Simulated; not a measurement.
Start from `[Cl][Ga]([Cl])[I]` and change one atom or group to get `[CH3][Ga]([Cl])[I]`.

PBE0-D4/def2-TZVP geometries, multiplicity 1.

Elements past krypton have def2 core potentials. Scalar relativity is left out up to krypton.

| property | `[Cl][Ga]([Cl])[I]` |
| --- | --- |
| LUMO energy (PBE0/def2-TZVPP) / eV | -2.17 |
| LUMO energy (B3LYP/def2-TZVPP) / eV | -2.47 |
| HOMO–LUMO gap (ωB97M-V/def2-TZVPP) / eV | 10.14 |
| HOMO energy (PBE0/def2-TZVPP) / eV | -8.28 |
| LUMO energy (PBE/def2-TZVPP) / eV | -3.04 |
| HOMO energy (ωB97M-V/def2-TZVPP) / eV | -10.41 |

Problem. Give the same properties after the change, and the shifts. (Estimate.)

Solution. Computed: 
| property | `[CH3][Ga]([Cl])[I]` | shift |
| --- | --- | --- |
| LUMO energy (PBE0/def2-TZVPP) / eV | -1.42 | 0.75 |
| LUMO energy (B3LYP/def2-TZVPP) / eV | -1.65 | 0.82 |
| HOMO–LUMO gap (ωB97M-V/def2-TZVPP) / eV | 10.16 | 0.02 |
| HOMO energy (PBE0/def2-TZVPP) / eV | -7.73 | 0.55 |
| LUMO energy (PBE/def2-TZVPP) / eV | -2.17 | 0.87 |
| HOMO energy (ωB97M-V/def2-TZVPP) / eV | -9.85 | 0.56 |

With PBE0 the HOMO rises by 0.55 eV and the LUMO rises by 0.75 eV, so the gap widens by about 0.20 eV. PBE moves the HOMO by 0.52 eV and ωB97M-V by 0.56 eV.

B3LYP here is the variant with VWN-RPA as its local correlation; programs differ in this.

Spin–orbit coupling is left out; it splits and shifts lone-pair levels of the heavy atoms by tenths of an eV.

Positive LUMOs are unbound, so they and the gaps depend on the basis.

Wall-clock times of runs on species here (4 to 7 atoms): PBE0-D4/def2-TZVPP single point (2 runs), 1.4 to 11 s each; B97M-V/def2-TZVPP single point (2 runs), 2.5 to 23 s each; wB97M-V/def2-TZVPP single point (2 runs), 3.9 to 26 s each; PBE0-D4/def2-TZVP relaxation (2 runs), 9 to 43 s each; PBE0-D4/def2-TZVP vibrational analysis (2 runs), 21 s to 4.1 min each. They ran on 2 to 4 threads of Intel Xeon 6975P-C (where recorded). Some hosts were shared with other jobs. The program was a development build.
